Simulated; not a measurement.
C₃H₉F₃GaP (relaxed from a model of Ga(PF3)Me3, whose bonding it doesn't keep). Charge 0, multiplicity 1. Geometry PBE-D4/def2-SVP.

```xyz
17

Ga    0.0980    0.3226   -0.6842
P    -0.0313   -1.5869    2.3936
F    -0.8744   -1.2912    1.0086
F    -0.0572   -0.0721    2.9581
F    -1.2817   -2.1547    3.2402
C     1.9108    0.0427    0.1137
H     2.6509    0.6157   -0.4868
H     2.2363   -1.0180    0.0840
H     1.9900    0.4172    1.1548
C    -0.9934    1.8500   -0.0346
H    -0.5216    2.8097   -0.3361
H    -1.0393    1.8446    1.0736
H    -2.0270    1.8387   -0.4337
C    -0.4365   -0.7541   -2.2654
H    -1.5320   -0.9234   -2.2913
H     0.0782   -1.7351   -2.2998
H    -0.1698   -0.2057   -3.1947
```

The 6-31G sets use Cartesian d functions. In the singlet geometry the species has come apart into loosely held pieces.

(1) Estimate the orbital energies around the gap (eV) with HF/STO-3G, HF/6-31G, PBE-D4/def2-SVP, PBE0-D4/def2-TZVP, ωB97X-V/def2-TZVP.

## Answers

(1) 
```json
{"orbital": "HOMO−13", "HF/STO-3G": "-13.05", "HF/6-31G": "-19.74", "PBE-D4/def2-SVP": "-11.49", "PBE0-D4/def2-TZVP": "-14.04", "ωB97X-V/def2-TZVP": "-16.69"}
{"orbital": "HOMO−12", "HF/STO-3G": "-12.98", "HF/6-31G": "-18.86", "PBE-D4/def2-SVP": "-10.73", "PBE0-D4/def2-TZVP": "-13.19", "ωB97X-V/def2-TZVP": "-15.79"}
{"orbital": "HOMO−11", "HF/STO-3G": "-12.93", "HF/6-31G": "-18.76", "PBE-D4/def2-SVP": "-10.58", "PBE0-D4/def2-TZVP": "-13.06", "ωB97X-V/def2-TZVP": "-15.65"}
{"orbital": "HOMO−10", "HF/STO-3G": "-12.90", "HF/6-31G": "-18.62", "PBE-D4/def2-SVP": "-10.35", "PBE0-D4/def2-TZVP": "-12.81", "ωB97X-V/def2-TZVP": "-15.39"}
{"orbital": "HOMO−9", "HF/STO-3G": "-12.68", "HF/6-31G": "-14.72", "PBE-D4/def2-SVP": "-9.36", "PBE0-D4/def2-TZVP": "-11.00", "ωB97X-V/def2-TZVP": "-13.63"}
{"orbital": "HOMO−8", "HF/STO-3G": "-12.00", "HF/6-31G": "-14.69", "PBE-D4/def2-SVP": "-9.24", "PBE0-D4/def2-TZVP": "-10.92", "ωB97X-V/def2-TZVP": "-13.51"}
{"orbital": "HOMO−7", "HF/STO-3G": "-9.33", "HF/6-31G": "-14.38", "PBE-D4/def2-SVP": "-9.11", "PBE0-D4/def2-TZVP": "-10.77", "ωB97X-V/def2-TZVP": "-13.37"}
{"orbital": "HOMO−6", "HF/STO-3G": "-9.18", "HF/6-31G": "-14.24", "PBE-D4/def2-SVP": "-9.06", "PBE0-D4/def2-TZVP": "-10.71", "ωB97X-V/def2-TZVP": "-13.31"}
{"orbital": "HOMO−5", "HF/STO-3G": "-9.12", "HF/6-31G": "-14.12", "PBE-D4/def2-SVP": "-8.94", "PBE0-D4/def2-TZVP": "-10.58", "ωB97X-V/def2-TZVP": "-13.13"}
{"orbital": "HOMO−4", "HF/STO-3G": "-7.30", "HF/6-31G": "-14.01", "PBE-D4/def2-SVP": "-8.85", "PBE0-D4/def2-TZVP": "-10.49", "ωB97X-V/def2-TZVP": "-13.03"}
{"orbital": "HOMO−3", "HF/STO-3G": "-7.28", "HF/6-31G": "-13.99", "PBE-D4/def2-SVP": "-8.78", "PBE0-D4/def2-TZVP": "-10.44", "ωB97X-V/def2-TZVP": "-12.98"}
{"orbital": "HOMO−2", "HF/STO-3G": "-6.55", "HF/6-31G": "-13.89", "PBE-D4/def2-SVP": "-8.20", "PBE0-D4/def2-TZVP": "-9.84", "ωB97X-V/def2-TZVP": "-12.26"}
{"orbital": "HOMO−1", "HF/STO-3G": "-6.27", "HF/6-31G": "-10.25", "PBE-D4/def2-SVP": "-6.00", "PBE0-D4/def2-TZVP": "-7.37", "ωB97X-V/def2-TZVP": "-9.71"}
{"orbital": "HOMO", "HF/STO-3G": "-6.19", "HF/6-31G": "-10.08", "PBE-D4/def2-SVP": "-5.95", "PBE0-D4/def2-TZVP": "-7.31", "ωB97X-V/def2-TZVP": "-9.65"}
{"orbital": "LUMO", "HF/STO-3G": "6.47", "HF/6-31G": "2.20", "PBE-D4/def2-SVP": "-1.74", "PBE0-D4/def2-TZVP": "-1.15", "ωB97X-V/def2-TZVP": "1.09"}
{"orbital": "LUMO+1", "HF/STO-3G": "9.85", "HF/6-31G": "2.62", "PBE-D4/def2-SVP": "-1.45", "PBE0-D4/def2-TZVP": "-0.87", "ωB97X-V/def2-TZVP": "1.40"}
{"orbital": "LUMO+2", "HF/STO-3G": "10.38", "HF/6-31G": "3.10", "PBE-D4/def2-SVP": "-0.44", "PBE0-D4/def2-TZVP": "0.19", "ωB97X-V/def2-TZVP": "2.12"}
{"orbital": "LUMO+3", "HF/STO-3G": "11.55", "HF/6-31G": "4.40", "PBE-D4/def2-SVP": "0.58", "PBE0-D4/def2-TZVP": "0.94", "ωB97X-V/def2-TZVP": "2.87"}
{"orbital": "LUMO+4", "HF/STO-3G": "13.32", "HF/6-31G": "4.68", "PBE-D4/def2-SVP": "1.32", "PBE0-D4/def2-TZVP": "1.68", "ωB97X-V/def2-TZVP": "3.53"}
{"orbital": "LUMO+5", "HF/STO-3G": "14.89", "HF/6-31G": "4.94", "PBE-D4/def2-SVP": "1.85", "PBE0-D4/def2-TZVP": "1.98", "ωB97X-V/def2-TZVP": "3.76"}
```

Run times: 5 timed runs behind this (inputs of 17 atoms) took 1.5 to 39 s of wall time each (median 5.5 s), on 4 threads of Intel Xeon at 2.5 GHz. Of these: PBE-D4/def2-SVP single point, 5.5 s; PBE0-D4/def2-TZVP single point, 21 s; wB97X-V/def2-TZVP single point, 39 s. Launch command: `dft run in.yaml --threads 4 --pin off --events-out ev --progress --plain --max-ram 4787MiB`. The times give a sense of scale, and aren't a controlled comparison. The hosts were shared, and the program was a development build.
